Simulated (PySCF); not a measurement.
Ga(H)2(OH)(PH3) (GaH₆OP), SMILES P.[OH][GaH2] (of its parts, which are bonded in the computed structure), neutral, multiplicity 1.

Geometry: B3LYP-D3(BJ)/def2-SVP. The structure was generated by enumeration; whether it is a known compound was not checked.

Method: TDA-LC-ωPBE/def2-SVPD run with PySCF.

Vertical excitations. The molecule is in vacuum.

Computed excitation energies, oscillator strengths and character:
```csv
state,energy (eV),λ (nm),f,main pairs
S1,7.01,177,0.013,"HOMO→LUMO+1 40 %, HOMO→LUMO+2 38 %"
S2,7.12,174,0.011,"HOMO−1→LUMO+1 59 %, HOMO→LUMO+2 11 %"
S3,7.57,164,0.026,"HOMO→LUMO+3 39 %, HOMO−1→LUMO+2 16 %, HOMO−3→LUMO+3 9 %, HOMO→LUMO 8 %"
S4,7.64,162,0.150,"HOMO→LUMO 38 %, HOMO→LUMO+1 19 %, HOMO→LUMO+3 9 %"
S5,7.70,161,0.116,"HOMO−1→LUMO+2 45 %, HOMO→LUMO+3 12 %, HOMO−1→LUMO+1 12 %"
S6,7.76,160,0.227,"HOMO→LUMO+2 30 %, HOMO→LUMO+1 17 %, HOMO→LUMO 8 %, HOMO−1→LUMO+2 7 %"
S7,8.08,153,0.107,HOMO−1→LUMO 55 %
S8,8.30,149,0.141,HOMO−2→LUMO+1 55 %
S9,8.45,147,0.033,"HOMO−3→LUMO+2 31 %, HOMO→LUMO+6 11 %, HOMO→LUMO 10 %, HOMO→LUMO+4 9 %"
S10,8.63,144,0.011,"HOMO−1→LUMO+3 50 %, HOMO−3→LUMO+1 13 %, HOMO→LUMO+4 8 %"
T1,6.15,202,0,HOMO→LUMO+2 60 %
T2,6.30,197,0,"HOMO→LUMO+3 49 %, HOMO−3→LUMO+3 27 %"
T3,6.57,189,0,"HOMO−1→LUMO+1 45 %, HOMO→LUMO+1 21 %, HOMO−1→LUMO+5 7 %"
T4,6.80,182,0,"HOMO→LUMO+1 40 %, HOMO−1→LUMO+1 22 %, HOMO−3→LUMO+2 7 %"
```
Triplets are in the Tamm–Dancoff approximation.
